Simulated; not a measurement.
Reactions of ClH$_{7}$OSi$_{3}$, SMILES `[SiH3]O[SiH]([SiH3])Cl`.

Gas-phase electronic energies from the program, PBE0-D4/def2-TZVP geometries. CBS: MP2 limit from def2 TZ/QZ plus the TZ coupled-cluster correction, frozen cores. This one scheme is used for every species. For Ga outer-core shells are correlated without core-valence functions, which leaves a few kJ/mol of doubt a bond. Scalar relativity is left out up to krypton. Each species was taken in one conformer, which may not be the lowest. Close contacts that the SMILES don't draw, and that count in the energies: Ga···S 2.65 Å in `F[SiH](S)[O][GaH2]`.

| reaction | MP2/CBS(def2) (kJ/mol) |
| --- | --- |
| `[SiH3]O[SiH]([SiH3])Cl` + HCl → `[SiH3]O[SiH](Cl)Cl` + SiH₄ | -122 |
| `[SiH3]O[SiH]([SiH3])Cl` → `O[Si]([SiH3])([SiH3])Cl` | 111 |
| `[SiH3]O[SiH]([SiH3])Cl` + `O[SiH3]` → `[SiH3]O[SiH](Cl)O[SiH3]` + SiH₄ | -150 |
| `[SiH3]O[SiH]([SiH3])Cl` + H₂O → `O[SiH]([SiH3])O[SiH3]` + HCl | 12 |
| `[SiH3]O[SiH]([SiH3])Cl` + H–F → `F[SiH]([SiH3])O[SiH3]` + HCl | -30 |
| `[SiH3]O[SiH]([SiH3])Cl` + `CCC(C)(C)S` → `CC[SiH](Cl)O[SiH3]` + `CC(C)([SiH3])S` | -36 |
| `[SiH3]O[SiH]([SiH3])Cl` + `[AlH3]` → `[AlH2][SiH]([SiH3])O[SiH3]` + HCl | 121 |
| `[SiH3]O[SiH]([SiH3])Cl` + CH₃OH → `CO[SiH]([SiH3])Cl` + `O[SiH3]` | 12 |
| `[SiH3]O[SiH]([SiH3])Cl` → `O[SiH]([SiH3])Cl` + `[SiH2]` | 361 |
| `[SiH3]O[SiH]([SiH3])Cl` + `F[SiH](S)[O][GaH2]` → `F[SiH]([SiH3])O[SiH3]` + `S[SiH](Cl)[O][GaH2]` | 17 |

Q: Give the CCSD(T)/CBS values in the same order. (An estimate is asked.)

A: the program gave: -112, 105, -145, 7, -37, -29, 109, 14, 339, 16 kJ/mol.

Largest T1 diagnostic: 0.014, for `[SiH2]`.

Wall-clock times of runs on species here (2 to 18 atoms): PBE0-D4/def2-TZVP relaxation (22 runs), 0.65 s to 3 min each on 2 to 4 threads, plus one NVIDIA H100 GPU for 6 of the runs; PBE0-D4/def2-TZVP vibrational analysis (19 runs), 0.8 s to 5.3 min each on 2 to 4 threads, plus one NVIDIA H100 GPU for 3 of the runs. They ran on various AMD EPYC, Arm Neoverse and Intel Xeon processors (where recorded). Some hosts and some GPUs were shared with other jobs. The program was a development build.
